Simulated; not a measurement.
Values are calculated unless marked as measured or tabulated.
Dispersion coefficients C6 (hartree bohr^6) between ground-configuration atoms and ions, from the Casimir-Polder integral (3/pi) of alpha_A(iw) alpha_B(iw). Level of theory: scalar-relativistic Kohn-Sham, LB94 model potential, spin-polarised, spherical densities, finite nucleus; open shells are filled with parallel spins first (spin-orbit coupling, left out, can overturn this in heavy ions); Fermi nuclear charge, rms radius of each element as measured or else 0.836 A^(1/3) + 0.57 fm (a radial shooting solver on a logarithmic mesh with Libxc functionals). Response by self-consistent Sternheimer equations with the Hartree and adiabatic LDA kernel, the relativistic mass of each level held fixed and spin-orbit coupling left out. For heavy and open-shell atoms this level of theory can miss by tens of per cent.

C6,Ac+,Ir+,Re+
Ac+,1111,,
Ir+,404.8,168.4,
Re+,470.9,190.5,216.8

Static polarisabilities (bohr^3): Ac+ ([Rn] 7s2) 83.08, Ir+ ([Xe] 4f14 5d7 6s1) 21.34, Re+ ([Xe] 4f14 5d5 6s1) 26.51. The combination rule 2 Ca Cb / ((alpha_b/alpha_a) Ca + (alpha_a/alpha_b) Cb) gives 465.8 for Re+-Ac+, against 470.9 from the integral.

Cost: 3 timed runs behind this needed 1.8 to 2.2 s of wall time each, on one thread (processor not recorded).
